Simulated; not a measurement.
Values are calculated unless marked as measured or tabulated.
Species: the hassium ion Hs2+. Configuration: [Rn] 5f14 6d4.5 7s1 7d0.5 (fractional occupations, a model configuration). Code: a radial shooting solver on a logarithmic mesh with Libxc functionals. Model: non-relativistic Kohn-Sham, exchange-only LDA, spin-polarised, spherical densities, point nucleus; open shells are filled with parallel spins first (spin-orbit coupling, left out, can overturn this in heavy ions); relativity is left out, which matters for an element this heavy.

Local quantities along the radius. ELF = 1/(1 + alpha^2) is the electron localisation function; alpha = (tau - tau_W)/tau_unif compares the Pauli kinetic energy density with that of the uniform gas (summed over spins).

r (bohr)	ELF	alpha
0.001477	0.999	0.03201
0.00205	0.999	0.03784
0.002869	0.998	0.04807
0.003983	0.996	0.06659
0.005529	0.989	0.1044
0.007737	0.963	0.1953
0.01074	0.846	0.4268
0.01491	0.518	0.9655
0.02086	0.339	1.396
0.02896	0.538	0.9272
0.0402	0.700	0.6546
0.05626	0.513	0.9748
0.0781	0.423	1.168
0.1093	0.652	0.7300
0.1517	0.435	1.139
0.2106	0.517	0.9658
0.2947	0.681	0.6839
0.4091	0.245	1.757
0.5679	0.688	0.6727
0.7947	0.511	0.9782
1.103	0.415	1.188
1.531	0.641	0.7486
2.143	0.432	1.146
2.975	0.269	1.647
4.163	0.096	3.076
5.779	0.033	5.413
8.022	0.007	12.30
11.23	0.000	82.69

On this mesh the ELF has minima near r = 0.021, 0.066, 0.18, 0.41, 0.93 bohr, which separate the shells, and maxima near 0.040 (0.70), 0.11 (0.65), 0.25 (0.69), 0.57 (0.69), 1.5 (0.64).

Cost: the run behind this took 0.38 s on one thread of Arm Neoverse N1. The host was shared with other jobs, which can slow a run.
